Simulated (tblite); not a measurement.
Species: C4H8N2PSi (doublet state).
Z-matrix (Å and degrees, GFN2-xTB geometry), rows numbered from 1:
```
C 
N   1  1.2578
C   2  1.3445  1  124.03
C   3  1.3397  2  131.46  1   141.53
C   4  1.4973  3  105.87  2  -177.95
Si  5  1.9344  4   89.37  3     3.03
N   6  1.7204  3  120.67  2   -77.26
P   6  2.1910  3  108.44  2    52.79
H   1  1.0787  2  118.99  3   176.49
H   1  1.0991  2  122.78  3    -4.16
H   4  1.0784  3  128.58  2    -2.17
H   5  1.0888  4  112.84  3   122.36
H   5  1.0887  4  113.21  3  -115.35
H   7  1.0064  6  120.35  3   -32.22
H   7  1.0056  6  118.81  3   110.59
H   8  1.3899  6   93.71  3    61.93
```

Method: GFN2-xTB as coded in tblite; computed harmonic values from a numerical Hessian at the method's own geometry, unscaled. This tight-binding method is rough: wavenumbers can miss measured ones by several per cent, in bad cases by 10 to 20. Modes of hydrogen on phosphorus can be 10 to 20 % off. One conformer, not necessarily the lowest. Open shells enter through the occupations alone, without spin polarisation, and single modes of such species can be off by tens of per cent.

Harmonic wavenumbers (cm⁻¹): 59.3, 95.7, 110.9, 126.2, 161.4, 185.3, 215.8, 238.0, 256.6, 330.2, 425.1, 442.0, 490.3, 541.4, 559.5, 680.9, 710.5, 718.8, 734.2, 777.2, 809.1, 917.0, 929.2, 994.2, 1046.6, 1066.8, 1141.3, 1181.3, 1205.0, 1397.9, 1453.0, 1499.2, 1625.2, 1690.7, 2281.1, 2817.7, 2975.7, 2996.7, 3074.6, 3084.9, 3476.7, 3522.1.

A = 1600, B = 1322, C = 978.0 MHz; mass 143.019 u (most abundant isotopes); point group C1, symmetry number 1; spin multiplicity 2.

Zero-point energy?

Half the sum of the wavenumbers: 24523 cm⁻¹ = 70.11 kcal/mol.

Entropy at 350 K, 1 bar (ideal gas, RRHO, classical rotation)?

Translation 41.61, rotation 29.91, vibration 37.14, spin (R ln 2) 1.38: S = 110.0 cal/(mol K).

And Cp and H(350 K) − H(0)?

Cp = 44.62 cal/(mol K), of which vibrations give 36.67 (their classical limit is 42 R = 83.5); H(350 K) − H(0) = 9.66 kcal/mol without the zero-point energy, 6.88 from vibrations.

Which modes carry the vibrational entropy at 350 K?

59.3 cm⁻¹: 4.80; 95.7 cm⁻¹: 3.85; 110.9 cm⁻¹: 3.57; 126.2 cm⁻¹: 3.31; 161.4 cm⁻¹: 2.84; 185.3 cm⁻¹: 2.58 cal/(mol K); the other 36 give 16.19 together.

Blend soft modes into free rotors: weight 1/[1 + (100 cm⁻¹/ν̃)⁴] for the oscillator and the rest for a rotor with moment μB/(μ + B), μ = h/(8π²ν), B = 10⁻⁴⁴ kg m². What vibrational entropy results?

35.13 cal/(mol K) in place of 37.14, which changes −T·S at 350 K by +0.70 kcal/mol.

How do the functions run with temperature in this model?

```
T (K)  S (cal/(mol K))  Cp (cal/(mol K))  H − H(0) (kcal/mol)  G − H(0) (kcal/mol)  ln q(vib)
  100             71.5              20.5                 1.34                -5.81       1.54
  200             89.0              31.1                 3.94               -13.87       4.45
  300            103.5              40.5                 7.53               -23.51       7.37
  500            127.7              54.5                17.14               -46.71      12.91
  800            156.2              66.8                35.50               -89.50      20.31
 1000            171.7              72.0                49.40              -122.33      24.68
```

q(vib) and H(0) count from the zero-point level.

Hindered rotation and anharmonicity are outside this model. Other conformers, if any are populated, would add a mixing term that is left out. The structure is chiral; the term R ln 2 for an equal mix with its mirror image is left out.

Time and hardware: the GFN2-xTB harmonic vibrations run behind this (16 atoms in its input) took 0.72 s (wall time) on one thread of Arm Neoverse V1, with a peak memory of 0.18 GiB. The host was shared with other jobs, which can slow a run.
